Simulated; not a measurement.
The numbers below are computed, except where a source is named.
Species: the sulfur ion S2+. Configuration: [He] 2s2 2p5.75 3s2 3p2 4s0.25 (fractional occupations, a model configuration).

Code: a radial shooting solver on a logarithmic mesh with Libxc functionals. Model: scalar-relativistic Kohn-Sham, r2SCAN, spin-polarised, spherical densities, finite nucleus; open shells are filled with parallel spins first; meta-GGA in the generalised Kohn-Sham scheme; Fermi nuclear charge, rms radius 3.2611 fm.

Energy parts (eV):
total: -10785.366
kinetic: 10828.703
electron-nucleus: -25303.276
Hartree: 4359.162
exchange-correlation: -669.955

Orbitals (lengths in bohr, moments of r in powers of bohr; r(90%) holds 90 % of the orbital's charge):
orbital	occ.	eigenvalue (eV)	<1/r>	r(90%)
1s up	1	-2457.349	15.66	0.173
1s down	1	-2456.172	15.66	0.173
2s up	1	-250.3391	3.104	0.740
2s down	1	-248.9247	3.096	0.741
2p up	3	-193.7688	2.988	0.725
2p down	2.75	-191.8489	2.981	0.726
3s up	1	-43.9458	0.8879	2.29
3s down	1	-40.0706	0.8805	2.32
3p up	2	-31.5492	0.7898	2.57
3p down	0	-27.8870	0.7813	2.61
4s up	0.25	-12.4108	0.3313	5.72

The highest occupied level is 4s up at -12.411 eV. The configuration is held as typed, so some empty levels lie below it. The spin density at the nucleus is 0.5888 e/bohr^3 (1s -0.8352, 2s 0.7160, 3s 0.1912, 4s 0.5169).

The calculation behind this took 0.19 s (wall time) on one thread (processor not recorded).
